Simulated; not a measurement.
The numbers below are computed, except where a source is named.
Ra81+, 7 electrons, occupied as [He] 2s2 2p3 (the NIST ground configuration).

Level of theory: non-relativistic Kohn-Sham, LB94 model potential, spin-polarised, spherical densities, point nucleus; open shells are filled with parallel spins first (spin-orbit coupling, left out, can overturn this in heavy ions); relativity is left out, which matters for an element this heavy (a radial shooting solver on a logarithmic mesh with Libxc functionals).

Energy parts (eV):
| part | energy |
|---|---|
| kinetic | 332096.38 |
| electron-nucleus | -674385.46 |
| Hartree | 13161.30 |
(The LB94 potential has no energy functional, so no total or exchange-correlation energy is given.)

Orbitals (lengths in bohr, moments of r in powers of bohr; <r^-3> diverges for s and p1/2; r(max) is where P^2 peaks; r(90%) holds 90 % of the orbital's charge):
| orbital | occ. | eigenvalue (eV) | r(90%) | <r> | r(max) | <r^-3> |
|---|---|---|---|---|---|---|
| 1s down | 1 | -101008.6 | 0.0304 | 0.01714 | 0.01141 | - |
| 1s up | 1 | -100986.4 | 0.0305 | 0.01715 | 0.01141 | - |
| 2s up | 1 | -24007.77 | 0.107 | 0.07010 | 0.06082 | - |
| 2s down | 1 | -23893.70 | 0.107 | 0.07022 | 0.06089 | - |
| 2p up | 3 | -23699.84 | 0.0944 | 0.05889 | 0.04688 | 26100 |
| 2p down | 0 | -23589.29 | 0.0946 | 0.05892 | 0.04682 | 26160 |

The highest occupied level is 2p up at -23700 eV. The spin density at the nucleus is 60.3 e/bohr^3 (1s -55.4, 2s 115.7). Spin moment in Bohr magnetons: 3. The density falls to 0.001 e/bohr^3 at r = 0.27 bohr. Summed over all electrons, <r^2> = 0.02480 bohr^2, which gives a Langevin (diamagnetic) susceptibility term of -0.0196 x 10^-6 cm^3/mol. The electron density at the nucleus is 4.802e+05 e/bohr^3.

The calculation behind this took 0.1 s of wall time on one thread (processor not recorded).
